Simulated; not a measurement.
Reaction (substitution at a C–B bond): `CB[Si](F)(F)F` + `[OH][GaH][OH]` → `C[O][GaH][OH]` + `B[Si](F)(F)F`

Computed with an electronic-structure code on PBE0-D4/def2-TZVP structures; ΔE is electronic, products minus reactants. CBS: MP2 limit from def2 TZ/QZ plus the TZ coupled-cluster correction, frozen cores. DFT in def2-TZVPP. HSE06 is defined as in plane-wave codes. For Ga outer-core shells are correlated without core-valence functions, which leaves a few kJ/mol of doubt a bond. Scalar relativity is left out up to krypton. One conformer a species, not always the lowest.

```
         level  ΔE (eV)
   LDA (SPW92)     1.34
      HSE06-D4     1.26
       ωB97M-V     1.24
           PBE     1.28
       r2SCAN0     1.26
MP2/def2-TZVPP     1.24
  HF/CBS(def2)     1.02
CCSD/CBS(def2)     1.20
```

Q: What does CCSD(T)/CBS give? (Estimate.)

A: the program gave: +1.22 eV. The listed levels differ from it by 0.12, 0.04, 0.02, 0.06, 0.04, 0.02, -0.20, -0.02 eV.

Largest T1 diagnostic among the species: 0.015.

Leaving LDA and LC-ωPBE aside and taking each functional with its dispersion term where it has one, the values, not all of them listed here, spread over 0.13 eV, from BHLYP-D4 to PBE-D4. LDA lies +0.06 eV from PBE without D4. At CCSD(T), def2-SVP lies −0.13 eV from the extrapolated value and def2-TZVPP −0.04 eV. In def2-TZVPP, CCSD(T) changes the Hartree–Fock value by +0.15 eV (the triples alone add +0.01 eV) and MP2 changes it by +0.21 eV.

CCSD(T)/CBS has its own doubt, a few kJ/mol and more with outer-core shells, so smaller differences from it don't rank the levels.

Wall-clock times of runs on species here (6 to 10 atoms): LC-wPBE/def2-TZVPP single point (2 runs), 1 to 2.7 s each on 2 to 4 threads; PBE0-D4/def2-TZVP vibrational analysis (4 runs), 31 s to 2.4 min each on 2 to 4 threads, plus one NVIDIA H100 GPU for one of the runs. They ran on AMD EPYC 7R13 or Arm Neoverse V1 (where recorded). Some hosts and some GPUs were shared with other jobs. The program was a development build.
